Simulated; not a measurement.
Relaxation of TiI3 (multiplicity 2). Method: PBE0/def2-TZVP with def2 ECPs, unrestricted.

Input:
```yaml
crystal:
  periodic: [false, false, false]
  atoms:
    - { symbol: Ti, position_ang: [-0.224, 0.2314, 0.4727] }
    - { symbol: I, position_ang: [-1.9215, -1.6226, -0.3619] }
    - { symbol: I, position_ang: [0.0334, 2.1562, -1.31] }
    - { symbol: I, position_ang: [2.1121, -0.7651, 1.1992] }
basis:
  gaussian: { orbitals: def2-TZVP }
hamiltonian:
  xc: pbe0
magnetization:
  spin_polarized: true
  initial_magnetization: 1
relax:
  f_tol: 0.004
  max_steps: 150
  escape_saddle: false
```

Output:

```
[...]
integrals: 0.29 GiB planned
1902 factors; integrals over basis functions are off by at most 1.7e-4 eV
mean field: 2.48 GiB planned
mean field evaluation 1: about -47417.3727 eV, gradient 1.5e1 eV
mean field evaluation 2: about -47413.1309 eV, gradient 3.3e1 eV
mean field evaluation 4: about -47418.3556 eV, gradient 2.1e0 eV
mean field evaluation 8: about -47418.3959 eV, gradient 8.3e-2 eV
mean field evaluation 16: about -47418.3963 eV, gradient 1.7e-3 eV
mean field evaluation 32: about -47418.3963 eV, gradient 4.2e-5 eV
mean field -47418.39633588 eV, -1742.5939240001 hartree, gradient 8.1e-6 eV, S^2 0.767945; 6 other end points of the search recorded, 0 dependent functions left out
the calculation of the forces begins
reference -47418.39636376 eV, -1742.5939250246 hartree; 49, 48 occupied and 146, 147 virtual orbitals, 1902 factors
relax step   1: F+E_penalty+E_count = -47418.39633588 eV  Δ(F+E_penalty+E_count) = +0.000e0 eV  max|allowed force component| = 1.032e0 eV/Å  Δτ_max = 0.0000 Å  (130 SCF iters, accepted)
these checks for a lower state are left out or cut short: starts, cluster_reference, orbital_swaps, neighbouring_geometries, increment
integrals: 0.29 GiB planned
1902 factors; integrals over basis functions are off by at most 1.9e-4 eV
mean field: 2.44 GiB planned
mean field -47418.61394965 eV, -1742.6019211586 hartree, gradient 1.3e-5 eV, S^2 0.763200; 0 other end points of the search recorded, 0 dependent functions left out
the calculation of the forces begins
reference -47418.61397712 eV, -1742.6019221684 hartree; 49, 48 occupied and 146, 147 virtual orbitals, 1902 factors
relax step   2: F+E_penalty+E_count = -47418.61394965 eV  Δ(F+E_penalty+E_count) = -2.176e-1 eV  max|allowed force component| = 2.661e-1 eV/Å  Δτ_max = 0.1929 Å  (72 SCF iters, accepted)
these checks for a lower state are left out or cut short: starts, cluster_reference, orbital_swaps, neighbouring_geometries, increment
integrals: 0.29 GiB planned
1902 factors; integrals over basis functions are off by at most 1.9e-4 eV
mean field: 2.49 GiB planned
mean field evaluation 64: about -47418.6676 eV, gradient 7.5e-1 eV
mean field -47418.68467501 eV, -1742.6045202678 hartree, gradient 1.7e-5 eV, S^2 0.763819; 0 other end points of the search recorded, 0 dependent functions left out
the calculation of the forces begins
reference -47418.68470248 eV, -1742.6045212771 hartree; 49, 48 occupied and 146, 147 virtual orbitals, 1902 factors
relax step   3: F+E_penalty+E_count = -47418.68467501 eV  Δ(F+E_penalty+E_count) = -7.073e-2 eV  max|allowed force component| = 1.045e-1 eV/Å  Δτ_max = 0.2000 Å  (72 SCF iters, accepted)
these checks for a lower state are left out or cut short: starts, cluster_reference, orbital_swaps, neighbouring_geometries, increment
integrals: 0.29 GiB planned
1902 factors; integrals over basis functions are off by at most 2.1e-4 eV
mean field: 2.49 GiB planned
mean field -47418.70235414 eV, -1742.6051699639 hartree, gradient 4.9e-6 eV, S^2 0.764132; 0 other end points of the search recorded, 0 dependent functions left out
the calculation of the forces begins
reference -47418.70238162 eV, -1742.6051709735 hartree; 49, 48 occupied and 146, 147 virtual orbitals, 1902 factors
relax step   4: F+E_penalty+E_count = -47418.70235414 eV  Δ(F+E_penalty+E_count) = -1.768e-2 eV  max|allowed force component| = 1.208e-2 eV/Å  Δτ_max = 0.1587 Å  (76 SCF iters, accepted)
these checks for a lower state are left out or cut short: starts, cluster_reference, orbital_swaps, neighbouring_geometries, increment
integrals: 0.29 GiB planned
1902 factors; integrals over basis functions are off by at most 2.2e-4 eV
mean field: 2.49 GiB planned
mean field -47418.70257370 eV, -1742.6051780326 hartree, gradient 1.7e-5 eV, S^2 0.764159; 0 other end points of the search recorded, 0 dependent functions left out
the calculation of the forces begins
reference -47418.70260118 eV, -1742.6051790423 hartree; 49, 48 occupied and 146, 147 virtual orbitals, 1902 factors
relax step   5: F+E_penalty+E_count = -47418.70257370 eV  Δ(F+E_penalty+E_count) = -2.196e-4 eV  max|allowed force component| = 2.101e-3 eV/Å  Δτ_max = 0.0186 Å  (64 SCF iters, accepted)
integrals: 0.29 GiB planned
1902 factors; integrals over basis functions are off by at most 2.2e-4 eV
mean field: 2.49 GiB planned
mean field evaluation 96: about -47416.7778 eV, gradient 2.2e1 eV
mean field evaluation 128: about -47418.6987 eV, gradient 4.7e-1 eV
mean field -47418.70257370 eV, -1742.6051780326 hartree, gradient 1.7e-5 eV, S^2 0.764159; 7 other end points of the search recorded, 0 dependent functions left out
the calculation of the forces begins
reference -47418.70260118 eV, -1742.6051790423 hartree; 49, 48 occupied and 146, 147 virtual orbitals, 1902 factors
Total energy: -47418.70260118 eV, -1742.6051790423 hartree
Atom 0 at    -0.000727     0.000747     0.001485 Å, force     0.001012    -0.001796    -0.000307 eV/Å
Atom 1 at    -2.004640    -1.569554    -0.196403 Å, force     0.001280     0.001369     0.000511 eV/Å
Atom 2 at    -0.036481     2.269827    -1.169010 Å, force    -0.000191    -0.000434     0.000697 eV/Å
Atom 3 at     2.041848    -0.701119     1.363928 Å, force    -0.002101     0.000862    -0.000901 eV/Å
Dipole moment:    -0.000515     0.000619     0.000836 e Å
```

Vibrations at the relaxed geometry, end of the output:

```
integrals: 0.29 GiB planned
1908 factors; integrals over basis functions are off by at most 2.0e-4 eV
mean field: 2.49 GiB planned
mean field evaluation 192: about -47418.7026 eV, gradient 3.0e-5 eV
mean field -47418.70256689 eV, -1742.6051777821 hartree, gradient 2.7e-6 eV, S^2 0.764145; 0 other end points of the search recorded, 0 dependent functions left out
the calculation of the forces begins
reference -47418.70259436 eV, -1742.6051787917 hartree; 49, 48 occupied and 146, 147 virtual orbitals, 1908 factors
Total energy: -47418.70260145 eV, -1742.6051790521 hartree
Atom 0 at    -0.000727     0.000747     0.001485 Å, force     0.000975    -0.001805    -0.000321 eV/Å
Atom 1 at    -2.004640    -1.569554    -0.196403 Å, force     0.001264     0.001313     0.000532 eV/Å
Atom 2 at    -0.036481     2.269827    -1.169010 Å, force    -0.000117    -0.000416     0.000724 eV/Å
Atom 3 at     2.041848    -0.701119     1.363928 Å, force    -0.002121     0.000908    -0.000935 eV/Å
Dipole moment:    -0.000516     0.000619     0.000835 e Å
Vibrations: 43.49 43.50 60.71 155.96 336.75 336.82 cm⁻¹, zero-point energy 0.060580 eV
```

Outcome: the intended bonds are there, in a shape that is trigonal planar; minimum. Spin–orbit coupling is left out, which matters for heavy atoms. No other multiplicity that converged ends lower. <S²> = 0.76. Bonds are judged by distance (1.2 times the sum of covalent radii, 1.32 for bridging hydrogen, 1.5 where pieces are held stiffly; atoms across a flat four-ring of two O, N, S or halogen bridges, and doubly bridged s-block atoms, are not joined).
